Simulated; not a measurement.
Input:

Input:
```yaml
crystal:
  periodic: [false, false, false]
  atoms:
    - {symbol: Ca, position_ang: [-0.00000000, -0.00000000, -0.60863799]}
    - {symbol: F, position_ang: [0.00000000, 0.00000000, 1.35252886]}
basis:
  gaussian:
    orbitals: def2-TZVPD
hamiltonian:
  xc: {name: PBE-QIDH}
magnetization: {spin_polarized: true, initial_magnetization: 1}
correlation: {electrons: outside_noble_gas}
```

### Question
Predict the final energy.

### Answer
-777.08012 Eh (PBE-QIDH/def2-TZVPD). The basis has 76 functions.
